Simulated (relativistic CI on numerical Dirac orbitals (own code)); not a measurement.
Rf XXX: q coefficients and field-shift factors

Computed by Dirac-Coulomb-Breit CI, KLI orbitals optimised for each configuration, derivatives by finite differences, unscaled Slater integrals, QED left out (own radial code, finite nucleus).

Configuration list (outside the closed core [Kr] 4d10 4f14): 5s2.5p6.5d7, 5s2.5p6.5d6.5f, 5s2.5p5.5d8, 5s2.5p4.5d9, 5s2.5p6.5d6.6s, 5s.5p6.5d8, 5s2.5p6.5d5.6s2, 5p6.5d9. Levels of other configurations are missing.

With x = (α/α₀)² − 1 an excitation energy changes as ω = ω₀ + qx; K = 2q/ω₀ is the relative enhancement. Terms are leading LS components, so labels can repeat. The field-shift factor is F = δν/δ⟨r²⟩ for the transition from the lowest level.

Lowest level 5s2.5p6.5d7 4F_9/2.

| Level | ω₀ (cm⁻¹) | q (cm⁻¹) | F (GHz/fm²) |
| --- | --- | --- | --- |
| 5s2.5p6.5d7 2P_3/2 | 25800 | 462.5 | -0.824 |
| 5s2.5p6.5d7 2D_5/2 | 42831 | 4061 | 2.25 |
| 5s2.5p6.5d7 4F_7/2 | 178364 | 190400 | 43.2 |
| 5s2.5p6.5d7 4F_9/2 | 196795 | 187700 | 43.4 |
| 5s2.5p6.5d7 4P_3/2 | 199123 | 190500 | 45.5 |
| 5s2.5p6.5d7 4P_5/2 | 204959 | 192500 | 46.2 |
| 5s2.5p6.5d7 4P_1/2 | 207481 | 190400 | 41.6 |
| 5s2.5p6.5d7 2H_11/2 | 218740 | 188200 | 45.1 |
| 5s2.5p6.5d7 2F_7/2 | 231143 | 191600 | 46.7 |
| 5s2.5p6.5d7 2F_5/2 | 239058 | 186500 | 47.6 |
| 5s2.5p6.5d7 2D_3/2 | 279373 | 190600 | 49.2 |
| 5s2.5p6.5d7 4F_5/2 | 374507 | 378600 | 86.3 |
| 5s2.5p6.5d7 4P_3/2 | 382731 | 380600 | 85.8 |
| 5s2.5p6.5d7 2P_1/2 | 396192 | 381500 | 84.4 |
| 5s2.5p6.5d7 2H_9/2 | 399548 | 378700 | 88.7 |
| 5s2.5p6.5d7 2G_7/2 | 404391 | 376200 | 87.8 |
| 5s2.5p6.5d7 2D_5/2 | 459168 | 379800 | 89.8 |
| 5s2.5p6.5d7 2D_3/2 | 586247 | 570600 | 128 |
| 5s2.5p5.5d8 4G°_11/2 | 1297899 | 251100 | 159 |
| 5s2.5p5.5d8 4F°_9/2 | 1305608 | 190400 | 154 |
| 5s2.5p5.5d8 2D°_5/2 | 1308134 | 234900 | 158 |
| 5s2.5p5.5d8 2P°_1/2 | 1318686 | 200000 | 155 |
| 5s2.5p5.5d8 2F°_7/2 | 1323562 | 237100 | 158 |

At this charge energies of transitions that change n are usually good to better than 1 %, and those within a shell (Δn = 0) to a few per cent. Terms inside the open d or f shell come out 10 to 20 % too wide with unscaled integrals.

Which transition from the lowest level has the largest |K|?

5s2.5p6.5d7 4F_7/2 at 178364 cm⁻¹, K = 2.13.
